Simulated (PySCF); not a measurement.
## [RaF3(H2O)]− at several levels of theory

Computed with PySCF 2.14.0 (density fitting, no spin-orbit coupling) at the geometry relaxed with PBE0:

```xyz
7
[RaF3(H2O)]− (singlet)
Ra    0.0642    0.1169    0.2781
F     1.6140    1.0353    1.8806
F    -2.4390   -0.1625    0.7214
F     0.9149   -1.5067   -1.2638
O    -2.1806    1.1614   -1.3175
H    -2.4783    0.6293   -0.4848
H    -2.2669    0.5174   -2.0282
```

```tsv
level	basis	state	HOMO (eV)	gap (eV)	charge on Ra1 (e)	dipole about the centre of mass (D)	largest force component (eV/Å)
PBE0	Ra CRENBL with ECP78, F def2-SVP, O def2-SVP, H def2-SVP	singlet	-3.05	5.94	0.87	1.51	0.01
PBE0	Ra CRENBL with ECP78, F def2-TZVP, O def2-TZVP, H def2-TZVP	singlet	-3.60	6.41	1.32	1.56	0.30
```

Charges are Mulliken's, which hang on the basis. The relaxation used the grid (50, 194), these runs (75, 302) or, all-electron (x2c bases, spin-free X2C Hamiltonian), (99, 590).

**Question.** A further run in the first row's basis gives HOMO (eV) -5.41, gap (eV) 9.31, charge on Ra1 (e) 0.90, dipole about the centre of mass (D) 1.55, largest force component (eV/Å) 0.14. Which level was it?
A. wB97X
B. BLYP

**Answer.** A. The others give HOMO -1.24 eV (BLYP).

In the first row's basis the gap widens with exact exchange: 3.6 eV for BLYP (none); 5.9 eV for PBE0 (a fixed share); 9.3 eV for wB97X (rising or full at long range).

No frequency check is given that shows the relaxed geometry to be a minimum.

Run times: 4 timed runs behind this (inputs of 7 atoms) needed 9 to 20 s of wall time each, on 2 threads of Intel Xeon Platinum 8488C (Sapphire Rapids). The hosts were shared, so the times are rough.
